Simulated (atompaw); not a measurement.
# oxygen: PAW (atompaw) pseudisation with PBE, scalar-relativistic reference atom.

```
Element                 : O (Z = 8)
Generator               : atompaw 4.2.0.5
Type                    : PAW
Functional              : PBE
Relativity              : scalar-relativistic
Frozen core             : [He]
Valence charge          : 6
Reference configuration : 2s2 2p4
Partial waves           : 2s (bound): rc 1.55 bohr; 2s channel at -0.75 Ry: rc 0.75 bohr; 2p (bound): rc 1.55 bohr; 2p channel at -0.05 Ry: rc 1.55 bohr
Local potential         : troulliermartins scheme with l = 2 at 0.5 Ry, radius 1.55 bohr
Core correction         : smooth core density matched at 1.50 bohr
Augmentation charge     : sinc compensation charge, radius 1.45 bohr; PAW radius 1.55 bohr; waves and projectors: modrrkj vanderbiltortho
```

All-electron outer shells of the reference configuration (PBE, scalar-relativistic, ld1.x):

| shell | level (eV) | outermost node (bohr) | outermost maximum (bohr) |
| --- | --- | --- | --- |
| 1s | -514.70 | – | 0.13 |
| 2s | -23.96 | 0.28 | 0.87 |
| 2p | -9.03 | – | 0.82 |

(1) Is a potential produced?

Answers

(1) No. atompaw 4.2.0.5 stopped with "atompaw: The overlap operator has at least one negative eigenvalue!": the overlap operator built from these waves and projectors is not positive definite.

Run time: the atompaw run behind this lasted 2 s of wall time on one thread (processor not recorded).
